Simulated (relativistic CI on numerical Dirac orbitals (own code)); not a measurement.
**Line list: Electric-dipole lines, At⁸⁴⁺**

Calculated at this level of theory: Dirac equation for one electron, model QED (radiative potential, 1s self-energy scaled to tabulated hydrogen-like ionisation energies) (own radial code, finite nucleus).

Configurations in the expansion: 1s, 2s, 2p, 3s, 3p, 3d, 4s, 4p, 4d, 4f, 5s, 5p, 5d, 5f, 5g, 6s, 6p, 6d. Levels of other configurations are missing.

```
λ vac (Å)           Lower           Upper   A (s⁻¹)        gf  Branching (%)
   0.1464    1s ²S1/2 [1]   2p ²P°3/2 [4]  2.93e+16  3.77e-01           99.4
   0.7280   2p ²P°1/2 [2]    3d ²D3/2 [7]  3.30e+15  1.05e+00           80.9
   0.8764   2p ²P°3/2 [4]    3d ²D5/2 [9]  3.32e+15  2.29e+00           94.6
   1.6977    3d ²D3/2 [7]  5f ²F°5/2 [21]  2.40e+14  6.21e-01           58.8
   1.7516    3d ²D5/2 [9]  5f ²F°7/2 [24]  2.38e+14  8.74e-01           61.3
   2.1066   3p ²P°1/2 [5]   4d ²D3/2 [12]  2.82e+14  7.52e-01           15.7
   2.4504    3d ²D3/2 [7]  4f ²F°5/2 [14]  7.04e+14  3.80e+00           90.6
   2.4513   3p ²P°3/2 [8]   4d ²D5/2 [15]  3.63e+14  1.96e+00           23.6
   2.5511    3d ²D5/2 [9]  4f ²F°7/2 [16]  7.16e+14  5.59e+00           96.8
   5.2770   4d ²D3/2 [12]  5f ²F°5/2 [21]  1.28e+14  3.20e+00           31.3
   5.2786  4p ²P°3/2 [13]   5d ²D5/2 [22]  7.48e+13  1.87e+00            9.3
   5.4634  4f ²F°5/2 [14]   5g ²G7/2 [23]  2.19e+14  7.83e+00           94.5
   5.4640   4d ²D5/2 [15]  5f ²F°7/2 [24]  1.35e+14  4.83e+00           34.8
   5.5502  4f ²F°7/2 [16]   5g ²G9/2 [25]  2.22e+14  1.02e+01           98.0
   9.7238  5p ²P°3/2 [20]   6d ²D5/2 [30]  2.21e+13  1.88e+00            4.7
   13.467    3s ²S1/2 [6]   3p ²P°3/2 [8]  5.40e+12  5.88e-01            0.1
   31.850  4p ²P°1/2 [10]   4d ²D3/2 [12]  1.16e+12  7.08e-01            0.1
   32.247   4s ²S1/2 [11]  4p ²P°3/2 [13]  1.34e+12  8.34e-01            0.0
   62.856  5p ²P°1/2 [17]   5d ²D3/2 [19]  4.16e+11  9.86e-01            0.0
   63.635   5s ²S1/2 [18]  5p ²P°3/2 [20]  4.41e+11  1.07e+00            0.0
```

Terms are leading LS components. Brackets give the number of a level in order of energy, since labels repeat. The list gives strong lines, with weight on those to low levels, without lines whose two gauges differ by over a factor of 2.5. Levels whose partners in the same complex of configurations lie outside the list can be far off, and so can their lines. Rates are taken at the computed energies, electric ones in the length gauge.

Cost: a run of the calculation behind this took 1.3 s (wall time) on one thread (processor not recorded).
